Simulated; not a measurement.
An input meant for Au₂F₂²⁺ (charge 2, singlet; scaled by 1.05).

```yaml
crystal:
  periodic: [false, false, false]
  atoms:
    - {symbol: Au, position_ang: [0.477974, 0.820968, 0.898826]}
    - {symbol: Au, position_ang: [-0.478082, -0.819266, -0.899964]}
    - {symbol: F, position_ang: [0.560169, 1.957444, 2.679307]}
    - {symbol: F, position_ang: [-0.560061, -1.959146, -2.678169]}
basis:
  gaussian: {orbitals: def2-TZVPD, fitting: {mean_field: cc-pVTZ-jkfit}}
total_charge: 2
magnetization: {spin_polarized: true, initial_magnetization: 0}
hamiltonian: {xc: {name: B97}}
```

```sh
$ dft run in.yaml --threads 4 --pin off --events-out ev --progress --plain --max-ram 3916MiB
```

It prints (some lines left out):

```
Functional definition: B97
Error: [file] the basis set cc-pVTZ-JKFIT has no functions for Au
```

Run time 0.2 s (4 threads of Intel Xeon on a shared host).

In the def2 sets Au takes a core potential; there is no spin–orbit coupling.
